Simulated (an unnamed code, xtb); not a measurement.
Species: CH$_{5}$Al, charge 0, multiplicity 1. SMILES: [CH3][AlH2]

Atoms: C1, Al2, H3, H4, H5, H6, H7. Bonds: C1-Al2, C1-H3, C1-H4, C1-H5, Al2-H6, Al2-H7.

Optimised bond lengths (Å) and angles (degrees) at several levels: GFN1-xTB with xtb; HF/def2-TZVP with the unnamed code; SVWN5/def2-TZVP with the unnamed code; PBE/def2-TZVP with the unnamed code; PBE0/def2-TZVP with the unnamed code.

```csv
coordinate,GFN1-xTB,HF/def2-TZVP,SVWN5/def2-TZVP,PBE/def2-TZVP,PBE0/def2-TZVP
C1-Al2,1.971,1.961,1.935,1.962,[?]
C1-H3,1.099,1.088,1.104,1.102,[?]
C1-H4,1.099,1.089,1.105,1.103,[?]
C1-H5,1.098,1.085,1.100,1.099,[?]
Al2-H6,1.558,1.583,1.599,1.601,[?]
Al2-C1-H3,112.0,111.1,110.9,111.0,111.0
Al2-C1-H4,111.2,110.4,110.0,110.2,110.2
```

**Question.** Fill in the missing entries.

**Answer.** 
- C1-Al2, PBE0/def2-TZVP: 1.951
- C1-H3, PBE0/def2-TZVP: 1.095
- C1-H4, PBE0/def2-TZVP: 1.096
- C1-H5, PBE0/def2-TZVP: 1.092
- Al2-H6, PBE0/def2-TZVP: 1.591
